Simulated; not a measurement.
Calculated with an electronic-structure code (gas phase, PBE0-D4/def2-TZVP geometries, no zero-point term in ΔE). CBS: MP2 limit from def2 TZ/QZ plus the TZ coupled-cluster correction, frozen cores. This one scheme is used for every species. Functionals use def2-TZVPP. For Se outer-core shells are correlated without core-valence functions, which leaves a few kJ/mol of doubt a bond. Scalar relativity is left out up to krypton. Each species was taken in one conformer, which may not be the lowest.

`C=[CH][Al]([F])[F]` + H₂Se → `[F][Al]([F])[SeH]` + `C=C`  (ligand exchange at the Al–C bond)

`C=[CH][Al]([F])[F]`:

```xyz
8

C    -1.322    0.250   -0.386
C    -0.411    0.009    0.559
Al    1.431   -0.238    0.096
F     2.597   -0.536    1.213
F     1.893   -0.152   -1.478
H    -1.058    0.314   -1.439
H    -2.376    0.394   -0.157
H    -0.755   -0.041    1.591
```

H₂Se:

Cartesian coordinates in Å:
```
Se -0.064 0.544 0.410
H 0.858 0.175 -0.670
H -0.794 -0.719 0.260
```

`[F][Al]([F])[SeH]`:

Z-matrix (Å, degrees):
```
Al
F 1 1.637
Se 1 2.285 2 119.5
F 1 1.638 2 119.2 3 -180.0
H 3 1.470 1 89.9 2 179.9
```

`C=C`:

Z-matrix (Å, degrees):
```
C
C 1 1.323
H 1 1.085 2 121.7
H 1 1.085 2 121.7 3 -180.0
H 2 1.085 1 121.7 3 -0.0
H 2 1.085 1 121.7 3 -180.0
```

Q: Is it downhill or uphill in electronic energy at CCSD(T)/CBS, and by how much? (Estimate.)

A: The calculation gave: Downhill: ΔE = -105.0 kJ/mol.

Q: What do these levels give: PBE-D4, r2SCANh-D4, revPBE, PBE0, MP2/def2-TZVPP, SCS-MP2/def2-QZVPP? (Best estimate.)

A: the program gave: PBE-D4 -100.2, r2SCANh-D4 -104.6, revPBE -100.8, PBE0 -103.5, MP2/def2-TZVPP -104.5, SCS-MP2/def2-QZVPP -104.6 kJ/mol.

Largest T1 diagnostic among the species: 0.013.

From BLYP to BHLYP (50 % exact exchange), in def2-TZVPP and without D4, ΔE moves by −6.0 kJ/mol. At CCSD(T), def2-SVP lies +8.0 kJ/mol from the extrapolated value and def2-TZVPP +4.3 kJ/mol. Leaving LDA and LC-ωPBE aside and taking each functional with its dispersion term where it has one, the values, not all of them listed here, spread over 9.5 kJ/mol, from r2SCAN0-D4 to BLYP-D4.

Wall-clock times of runs on species here (3 to 8 atoms): LC-wPBE/def2-TZVPP single point (2 runs), 0.65 to 0.72 s each on 2 threads; PBE-D4/def2-TZVPP single point (4 runs), 0.65 to 3.5 s each on 2 threads; CCSD(T)/def2-SVP single point (4 runs), 0.35 to 5.5 s each on 2 threads; CCSD(T)/def2-QZVPP single point (2 runs), 7 to 7.5 s each on 2 threads, plus one NVIDIA H100 GPU for one of the runs; MP2/def2-QZVPP single point (2 runs), 20 to 21 s each on 2 threads; PBE0-D4/def2-TZVP vibrational analysis (4 runs), 4.5 s to 2.1 min each on 2 threads. The processor was AMD EPYC 7R13 (where recorded). Some hosts and some GPUs were shared, and the program was a development build.
